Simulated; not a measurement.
A nudged elastic band was laid between two geometries of BrH + Cl3H2NSi (9 atoms, charge 0, multiplicity 1).

The calculation used RKS B3LYP-D4/def2-SVP.

```yaml
movable_images: 7
climbing_image: yes
spring: 5.0 eV/Å²
optimiser: quadratic models (default)
start_path: through a guess of the saddle point
force_threshold: 0.05 eV/Å
iteration_limit: 60
end_points: relaxed
```

Initial state:

```xyz
9
Properties=species:S:1:pos:R:3
Si -0.134 0.257 0.057
N 0.064 -0.060 1.745
H -0.777 -0.275 2.279
H 0.663 0.576 2.270
Cl 1.738 0.419 -0.752
Cl -1.171 1.995 -0.339
Cl -1.176 -1.315 -0.737
Br 1.792 -2.978 1.882
H 1.050 -1.726 1.865
```

Final state:

```xyz
9
Properties=species:S:1:pos:R:3
Si 0.563 -0.235 0.062
N -0.248 -0.474 2.035
H -1.202 -0.106 2.075
H 0.322 0.027 2.722
Cl 1.363 -0.002 -1.877
Cl 0.139 1.795 0.415
Cl -1.037 -1.496 -0.466
Br 2.418 -1.154 1.009
H -0.271 -1.463 2.297
```

Problem. Which bonds break or form, and what moves?

Solution. Bonds broken: Br8–H9. Bonds formed: Si1–Br8, N2–H9. BrH + Cl3H2NSi becomes BrCl3H3NSi.

Problem. Give the energies along the band, and the barrier.

Solution. The forces met the threshold. The highest image is number 3 of 0 to 8, 0.65 eV above the first end and 0.79 eV above the last; the last end lies 0.14 eV below the first. A vibrational analysis at the climbing image gives one clearly imaginary mode, 156i cm⁻¹: a first-order saddle point. The orbitals stay closed-shell, which can raise the energy where a bond breaks towards radicals; this wasn't checked here.

```
image  path coordinate (Å)  energy (eV)  Br8–H9 (Å)  Si1–Br8 (Å)  N2–H9 (Å)
    0                 0.00         0.00        1.46         4.18       1.94
    1                 0.49         0.06        1.48         3.78       1.77
    2                 0.98         0.42        1.62         3.38       1.42
    3                 1.47         0.65        1.97         3.06       1.10
    4                 2.18         0.37        2.37         2.47       1.03
    5                 2.89         0.32        2.52         2.39       1.03
    6                 3.60         0.20        2.59         2.35       1.02
    7                 4.31        -0.02        2.73         2.31       1.02
    8                 5.02        -0.14        3.00         2.28       1.02
```

Problem. What is the geometry of the highest image?

Solution. 
```xyz
9
Properties=species:S:1:pos:R:3
Si 0.098 -0.123 0.066
N 0.128 -0.195 1.934
H -0.815 -0.211 2.339
H 0.639 0.598 2.336
Cl 1.887 0.368 -0.770
Cl -0.989 1.664 -0.042
Cl -1.149 -1.479 -0.798
Br 1.580 -2.588 1.110
H 0.669 -1.141 2.096
```

Problem. What are the harmonic wavenumbers there?

Solution. 156i, 78, 93, 105, 151, 173, 212, 231, 343, 423, 516, 640, 642, 867, 924, 1248, 1497, 1525, 2286, 3438, 3527 cm⁻¹.

Run time: 5.4 min on 4 threads of Arm Neoverse V2, on a shared host, peak memory 0.41 GiB.
